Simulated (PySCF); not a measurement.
Isomers C$_{7}$H$_{12}$OSi$_{2}$:

A. `CO[SiH2][SiH2]c1ccccc1`
B. SMILES C1(C[SiH3])=CC(O[SiH3])=CC=C1
C. SMILES C#C[Si@H]1C=C(C(C)C)[SiH2]O1

Spectrum 1. $^{13}$C{$^{1}$H} NMR (computed): δ 141.0 (CH), 135.5 (C), 134.5 (CH), 133.2 (CH), 56.1 (CH3).

Spectrum 2. $^{13}$C{$^{1}$H} NMR (computed): δ 183.5 (C), 141.5 (CH), 102.2 (CH), 89.7 (C), 38.4 (CH), 25.9 (CH3), 22.2 (CH3).

Spectrum 3. $^{13}$C{$^{1}$H} NMR (computed): δ 162.6 (C), 148.6 (C), 134.9 (CH), 125.6 (CH), 124.3 (CH), 114.9 (CH), 21.4 (CH2).

Rapidly exchanging positions averaged, gas phase, single conformer, relativity neglected. GIAO PBE0/pcSseg-1 shieldings; geometry: GFN2-xTB; PySCF.

Scale: $^{13}$C (186.93 ppm) vs TMS (reference shieldings calculated alike). Shifts are as computed. Against solution values, carbons near 30 ppm lie about +3 ppm off and those near 130 ppm about +5 ppm. Of 1309 compounds with measured shifts, 239 miss one by over three times the rms of a fit or turn the order of signals round; such compounds aren't used in these exercises.

Question: Which spectrum belongs to which compound?

Answer: 1–A, 2–C, 3–B.

- Spectrum 1 (A): 5 $^{13}$C signals; δC 134.5 is an aromatic CH; δC 133.2 is an aromatic CH.
- Spectrum 2 (C): 7 $^{13}$C signals; δC 141.5 is an alkene CH; δC 102.2 is a terminal alkyne carbon.
- Spectrum 3 (B): 7 $^{13}$C signals; δC 162.6 is an aromatic carbon bearing oxygen; δC 134.9 is an aromatic CH.

Time and hardware: 3 timed runs behind this (PBE0/pcSseg-1 NMR shielding; inputs of 22 atoms) took 58 s to 1.7 min of wall time each, on one thread of Arm Neoverse N1 or Arm Neoverse V1. The hosts were shared with other jobs, which can slow a run.
